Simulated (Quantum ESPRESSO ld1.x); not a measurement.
All-electron atom: the lawrencium ion Lr75+ in [Ar] 3d10.

Method: scalar-relativistic Kohn-Sham, LDA (Slater exchange, Perdew-Wang correlation), spin-polarised, spherical densities, point nucleus; computed with ld1.x of Quantum ESPRESSO 7.5.

Energy parts (hartree):
| part | energy |
|---|---|
| total | -31933.973 |
| kinetic | 41192.515 |
| electron-nucleus | -76993.257 |
| Hartree | 4219.792 |
| exchange-correlation | -353.023 |

Orbitals (lengths in bohr, moments of r in powers of bohr):
| orbital | occ. | eigenvalue (hartree) | <r^4> | <r^2> |
|---|---|---|---|---|
| 1s | 2 | -5867.31 | 1.032e-07 | 0.0001856 |
| 2s | 2 | -1303.77 | 0.00001317 | 0.002721 |
| 2p | 6 | -1070.25 | 0.00001379 | 0.002622 |
| 3s | 2 | -473.657 | 0.0004297 | 0.01694 |
| 3p | 6 | -409.356 | 0.0005494 | 0.01889 |
| 3d | 10 | -366.366 | 0.0004116 | 0.01562 |
| 4s | 0 | -238.018 | 0.005645 | 0.06383 |
| 4p | 0 | -213.560 | 0.007289 | 0.07216 |

The highest occupied level is 3d at -9969.3 eV. The density falls to 0.001 e/bohr^3 at r = 0.45 bohr. For comparison, the ionisation energy in NIST's Atomic Spectra Database is 9920 eV (theoretical). In exact Kohn-Sham theory the highest level is minus the ionisation energy, but local and semilocal functionals leave it too shallow, through self-interaction and a potential that decays too fast; potentials with the right tail come closer. Summed over all electrons, <r^2> = 0.3250 bohr^2, which gives a Langevin (diamagnetic) susceptibility term of -0.257 x 10^-6 cm^3/mol.

Beside tabulated values, note that scalar-relativistic runs lack spin-orbit coupling.

The calculation behind this took 1.7 s of wall time on one thread (processor not recorded).
